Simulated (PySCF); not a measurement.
Job file and geometry (Å, from PBE0-D3(BJ)/def2-SVP) of an NMR shielding run on `InChI=1S/C8H14Ge/c1-2-3-8-4-6-9-7-5-8/h8H,4-7,9H2,1H3`, GIAO PBE0/pcSseg-1 NMR shielding, non-relativistic, gas phase (PySCF 2.14.0, density-fitted response routines); density fitting, a coarse starting grid and PySCF grid level 2 are the driver's defaults:

```
$ OMP_NUM_THREADS=1 python probes_run.py task.json out

{"job": {"kind": "nmr", "xc": "PBE0", "basis": "pcSseg-1"}, "charge": 0, "multiplicity": 1}
C      5.108972     0.505343     0.134751
C      3.673166     0.302262     0.022484
C      2.476905     0.129449    -0.075961
C      1.029123    -0.057336    -0.168086
C      0.527809    -0.893778     1.027190
C     -0.921300    -1.365719     0.910875
Ge    -2.126188     0.155507     0.636995
C     -1.151109     1.233230    -0.677512
C      0.331829     1.310814    -0.315656
H      5.425681     0.541245     1.189071
H      5.416611     1.451466    -0.337861
H      5.667358    -0.308816    -0.353888
H      0.825316    -0.636893    -1.090190
H      1.196365    -1.763402     1.137902
H      0.664433    -0.292722     1.943674
H     -1.213991    -1.940132     1.803086
H     -1.032882    -2.044779     0.048245
H     -2.291710     0.947032     1.953876
H     -3.517292    -0.278304     0.131581
H     -1.277807     0.758782    -1.665704
H     -1.584388     2.242150    -0.754701
H      0.469204     1.865569     0.629699
H      0.874266     1.887657    -1.082701
```

Task: What does the program print?

Result: 
```
coarse grid: 83464 points
cycle   1  E = -2389.2263844587  dE =  2.434e-01  |g| = 9.423e-01  |ddm| = 4.727e+00
cycle   2  E = -2389.1991327337  dE =  2.725e-02  |g| = 9.625e-01  |ddm| = 1.393e+00
cycle   3  E = -2389.3180519259  dE = -1.189e-01  |g| = 1.203e-01  |ddm| = 7.563e-01
cycle   4  E = -2389.3198710574  dE = -1.819e-03  |g| = 7.602e-02  |ddm| = 1.663e-01
cycle   5  E = -2389.3212029714  dE = -1.332e-03  |g| = 2.161e-02  |ddm| = 7.554e-02
cycle   6  E = -2389.3213129228  dE = -1.100e-04  |g| = 4.253e-03  |ddm| = 2.182e-02
cycle   7  E = -2389.3213169876  dE = -4.065e-06  |g| = 9.925e-04  |ddm| = 5.371e-03
final grid: 177912 points
cycle   8  E = -2389.3213697850  dE = -8.880e-08  |g| = 1.208e-03  |ddm| = 5.261e-03
cycle   9  E = -2389.3213695726  dE =  2.123e-07  |g| = 1.618e-03  |ddm| = 2.619e-03
cycle  10  E = -2389.3213700551  dE = -4.824e-07  |g| = 2.701e-04  |ddm| = 1.484e-03
cycle  11  E = -2389.3213700724  dE = -1.728e-08  |g| = 4.501e-05  |ddm| = 2.336e-04
cycle  12  E = -2389.3213700729  dE = -5.025e-10  |g| = 1.035e-05  |ddm| = 6.046e-05
converged SCF energy = -2389.3213700729

GIAO shielding tensors (ppm)
atom      isotropic    diamagn.    paramagn.     s11        s22        s33       span
  0 C      179.757     252.287     -72.530    171.691    171.994    195.586     23.895
  1 C      102.872     270.365    -167.492     22.037     27.346    259.233    237.196
  2 C       94.758     256.045    -161.287     -5.207      9.194    280.287    285.494
  3 C      150.823     250.679     -99.857    144.971    147.559    159.938     14.967
  4 C      149.083     246.144     -97.061    138.269    144.836    164.145     25.877
  5 C      173.713     248.233     -74.521    161.789    173.825    185.523     23.734
  6 Ge    1488.248    2754.702   -1266.454   1426.791   1496.630   1541.322    114.531
  7 C      173.676     248.194     -74.518    161.640    173.899    185.489     23.848
  8 C      149.011     246.316     -97.304    138.259    144.703    164.072     25.813
  9 H       29.455      28.123       1.332     24.139     27.921     36.305     12.167
 10 H       29.467      27.677       1.790     24.198     27.790     36.414     12.216
 11 H       29.474      26.857       2.617     24.199     27.595     36.628     12.430
 12 H       29.402      31.662      -2.260     25.020     30.257     32.928      7.909
 13 H       29.133      30.918      -1.785     22.792     29.491     35.117     12.325
 14 H       29.933      31.590      -1.656     26.230     29.571     33.999      7.770
 15 H       30.267      29.084       1.183     24.582     27.791     38.429     13.847
 16 H       30.523      30.263       0.260     25.904     28.622     37.043     11.139
 17 H       27.412      28.718      -1.306     21.784     22.174     38.277     16.493
 18 H       27.389      28.131      -0.742     21.190     21.656     39.321     18.132
 19 H       30.524      30.325       0.199     25.924     28.616     37.032     11.107
 20 H       30.267      29.188       1.078     24.581     27.786     38.433     13.853
 21 H       29.929      31.685      -1.756     26.240     29.561     33.985      7.745
 22 H       29.128      31.088      -1.960     22.782     29.506     35.095     12.313
```

Task: Turn these shieldings into chemical shifts. Chemical shifts δ = σref − σ; ¹³C (σref 184.41), ¹H (σref 31.27) against TMS; GeMe4 for ⁷³Ge (σref 1330.28), all at this level.

Result: Averaging equivalent atoms: C 2: 89.7; C 1: 81.5; C 4/8: 35.4; C 3: 33.6; C 5/7: 10.7; C 0: 4.7; Ge 6: -158; H 18: 3.88; H 17: 3.86; H 13/22: 2.14; H 12: 1.87; H 9/10/11: 1.80; H 14/21: 1.34; H 15/20: 1.00; H 16/19: 0.74 ppm. 

Relativistic effects, spin–orbit coupling among them, are left out; they matter for Ge and for the light atoms bonded to it.

Size and cost of the density-fitted run: 247 basis functions, 68 s wall time on 1 thread of an Arm Neoverse V2, shared host; peak memory 1.3 GiB.
